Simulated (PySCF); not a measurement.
These 2 structures share the formula C7H4ClN. Method used: PySCF, PBE0-D3(BJ)/def2-SVP geometry optimisation, gas phase. Energies are electronic, without zero-point or thermal terms, for one conformer each. No frequencies were run at this level. Point groups hold within 0.08 Å.

Question: Order them by energy at this level, lowest first, and give relative energies in kcal/mol.
A. 4-chlorobenzonitrile, `N#Cc1ccc(cc1)Cl`
B. `N#CC1=CC=CC=C1Cl` (2-chlorobenzonitrile)

Answer: A (0.0), B (1.2).

Neighbours under 2.5 kcal/mol apart (N#Cc1ccc(Cl)cc1 and N#Cc1ccccc1Cl) can change places with a better method, another conformer or zero-point energy.

```csv
SMILES,E (Eh),E rel (kcal/mol),dipole (D),point group,"A, B, C (MHz)"
N#Cc1ccc(Cl)cc1,-783.19063,0.0,3.09,C2v,"5645, 692.8, 617.1"
N#Cc1ccccc1Cl,-783.18870,1.2,4.99,Cs,"1976, 1386, 814.7"
```

Question: How do the relative energies change in single points at PBE0/pcSseg-1 (no added dispersion term) on the same geometries?

Answer: 
```
         SMILES  PBE0-D3(BJ)/def2-SVP (kcal/mol)  PBE0/pcSseg-1 (kcal/mol)  shift
N#Cc1ccc(Cl)cc1                              0.0                       0.0    0.0
  N#Cc1ccccc1Cl                              1.2                       2.0   +0.8
```

Each column counts from its own lowest isomer. The order is unchanged; the largest shift is 0.8 kcal/mol.

Wall-clock times with 13 atoms in the input: PBE0/pcSseg-1 NMR shielding (2 runs), 24 to 37 s each; PBE0-D3(BJ)/def2-SVP geometry optimisation (2 runs), 30 to 74 s each. They ran on one thread (processor not recorded). This isn't a like-for-like benchmark.
